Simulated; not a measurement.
All-electron atom: neutral hassium in [Rn] 5f14 6d6 7s2.

Method: scalar-relativistic Kohn-Sham, PBE, spin-polarised, spherical densities, point nucleus; open shells are filled with parallel spins first (spin-orbit coupling, left out, can overturn this in heavy ions); hard spherical wall at 20 bohr; computed with a radial shooting solver on a logarithmic mesh with Libxc functionals.

Energy parts (hartree):
part                        energy
total                  -42625.0433
kinetic                 55473.8863
electron-nucleus      -112804.2175
Hartree                 15343.1203
exchange-correlation     -637.8324

Orbitals (lengths in bohr, moments of r in powers of bohr; r(max) is where P^2 peaks):
orbital  occ.  eigenvalue (hartree)       <r^4>    r(max)   <1/r>
1s down     1             -6437.066   7.694e-08  0.005744   173.9
1s up       1             -6437.066   7.694e-08  0.005744   173.9
2s up       1             -1287.319   9.620e-06   0.03662   40.92
2s down     1             -1287.315   9.620e-06   0.03662   40.92
2p up       3             -985.6993  0.00001108   0.03347   29.84
2p down     3             -985.6960  0.00001108   0.03347   29.84
3s up       1             -341.0928   0.0003417    0.1055   14.66
3s down     1             -341.0916   0.0003417    0.1055   14.66
3p up       3             -260.3199   0.0004875    0.1133   11.65
3p down     3             -260.3187   0.0004875    0.1133   11.65
3d up       5             -208.6427   0.0003892   0.09361   10.55
3d down     5             -208.6403   0.0003892   0.09361   10.55
4s up       1             -95.18489    0.006448    0.2340   6.402
4s down     1             -95.18198    0.006448    0.2340   6.402
4p up       3             -69.07239     0.01019    0.2598   5.268
4p down     3             -69.06982     0.01019    0.2598   5.268
4d up       5             -49.38611     0.01241    0.2624   4.726
4d down     5             -49.38300     0.01241    0.2624   4.726
4f up       7             -30.54735     0.01163    0.2220   4.376
4f down     7             -30.54440     0.01163    0.2220   4.376
5s up       1             -23.59609     0.09678    0.4693   3.007
5s down     1             -23.58892     0.09680    0.4692   3.007
5p up       3             -15.03477      0.1749    0.5347   2.477
5p down     3             -15.02866      0.1748    0.5348   2.477
5d up       5              -8.01019      0.3124    0.5904   2.103
5d down     5              -8.00433      0.3115    0.5904   2.104
6s up       1              -3.88632       1.935    0.9505   1.323
6s down     1              -3.85551       1.895    0.9484   1.330
6p up       3              -1.75193       5.318     1.163   1.004
6p down     3              -1.69051       5.179     1.157   1.014
5f up       7              -1.57434       1.035    0.6698   1.624
5f down     7              -1.55961      0.9978    0.6695   1.631
7s up       1              -0.30984       111.3     2.321  0.4652
7s down     1              -0.24766       141.4     2.373  0.4438
6d up       5              -0.21841       48.49     1.599  0.6281
6d down     1              -0.14058       67.82     1.592  0.6125
7p up       0              -0.04772        1247     3.624  0.2676
7p down     0              -0.02728        2326     4.045  0.2327

The highest occupied level is 6d down at -3.825 eV. Spin moment in Bohr magnetons: 4. The pressure on the wall is 4.56e-09 GPa.

Run time: the calculation behind this took 0.45 s on one thread (processor not recorded).
